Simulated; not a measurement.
`N[CH2][Ga]([NH2])[OH]` + `BC` → `C[BH][Ga]([NH2])[OH]` + CH₃NH₂  (formal exchange of groups at a Ga–C bond)

Calculated with an electronic-structure code (gas phase, PBE0-D4/def2-TZVP geometries, no zero-point term in ΔE). CCSD(T)/CBS adds triple-zeta CCSD(T) − MP2 to the extrapolated MP2 energy (def2 sets, frozen cores). This one scheme is used for every species. DFT in def2-TZVPP. For Ga outer-core shells are correlated without core-valence functions, which leaves a few kJ/mol of doubt a bond. Scalar relativity is left out up to krypton. One conformer a species, not always the lowest.

```tsv
level	ΔE (kJ/mol)	difference from CCSD(T)/CBS
PBE-D4	-16.3	-1.9
revPBE-D4	-15.0	-0.6
r2SCAN0-D4	-14.3	0.1
ωB97X-V	-13.8	0.6
PBE-QIDH	-14.3	0.1
PBE0	-17.7	-3.3
CCSD/def2-SVP	-14.0	0.4
MP2/def2-QZVPP	-9.5	4.9
SCS-MP2/def2-QZVPP	-10.8	3.6
CCSD/CBS(def2)	-15.3	-0.9
CCSD(T)/CBS	-14.4	0
```

(1) What do rigid-rotor, harmonic-oscillator terms from PBE0-D4/def2-TZVP frequencies (298.15 K, 1 bar) make of the CCSD(T)/CBS value? (Best estimate.)

Largest T1 diagnostic among the species: 0.013.

Results:

(1) The calculation gave: ΔZPE = +6.8 kJ/mol, ΔH = -8.0 kJ/mol, ΔS = 0 J/(mol·K), ΔG = -8.1 kJ/mol. Modes under 50 cm⁻¹ make the entropy rough.

Leaving LDA and LC-ωPBE aside and taking each functional with its dispersion term where it has one, the values, not all of them listed here, spread over 6.4 kJ/mol, from B97M-V to BLYP-D4. LDA lies +3.1 kJ/mol from PBE without D4.

CCSD(T)/CBS has its own doubt, a few kJ/mol and more with outer-core shells, so smaller differences from it don't rank the levels.

Wall-clock times of runs on species here (7 to 12 atoms): CCSD(T)/def2-SVP single point (4 runs), 0.6 to 9 s each on 2 to 4 threads, plus one NVIDIA H100 GPU for one of the runs; PBE0-D4/def2-TZVP relaxation (4 runs), 4.4 to 99 s each on 2 to 4 threads, plus one NVIDIA H100 GPU for one of the runs. They ran on AMD EPYC 7R13 or Intel Xeon Platinum 8559C (where recorded). Some hosts and some GPUs were shared, so the times are rough. The program was a development build.
